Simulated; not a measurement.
Computed order of ionisation of oganesson. At each step one electron was removed from each of the four highest sub-shells of the ion before, moves of one valence electron (up to charge 6) and the configuration listed by NIST were tried, and the lowest configuration was kept. Level of theory: scalar-relativistic Kohn-Sham, r2SCAN, spin-polarised, spherical densities, finite nucleus; meta-GGA in the generalised Kohn-Sham scheme; Fermi nuclear charge, rms radius of each element as measured or else 0.836 A^(1/3) + 0.57 fm (a radial shooting solver on a logarithmic mesh with Libxc functionals). Open shells are filled with parallel spins first.

species  lowest configuration found  margin to the next tried (eV)  IE (eV)
Og           [Rn] 5f14 6d10 7s2 7p6                              -   10.907
Og+          [Rn] 5f14 6d10 7s2 7p5                         22.104   18.219
Og2+         [Rn] 5f14 6d10 7s2 7p4                         23.299   25.750
Og3+         [Rn] 5f14 6d10 7s2 7p3                         24.806   37.780
Og4+         [Rn] 5f14 6d10 7s2 7p2                         22.218   46.742
Og5+         [Rn] 5f14 6d10 7s2 7p1                         24.213   55.591
Og6+             [Rn] 5f14 6d10 7s2                         26.761   94.116
Og7+             [Rn] 5f14 6d10 7s1                         13.784   108.02
Og8+                 [Rn] 5f14 6d10                         14.144   137.56
Og9+                  [Rn] 5f14 6d9                         80.865   154.63
Og10+                 [Rn] 5f14 6d8                         82.288   172.00
Og11+                 [Rn] 5f14 6d7                         83.776   189.56
Og12+                 [Rn] 5f14 6d6                         85.343   207.17
Og13+                 [Rn] 5f14 6d5                         87.097   232.82

Open shells are spherical and high-spin; term and fine-structure splittings are not resolved. Spin-orbit splitting is averaged out at the scalar-relativistic level.

Timing: 15 timed runs behind this took 0.4 to 5.7 s of wall time each (median 0.42 s), on one thread (processor not recorded).
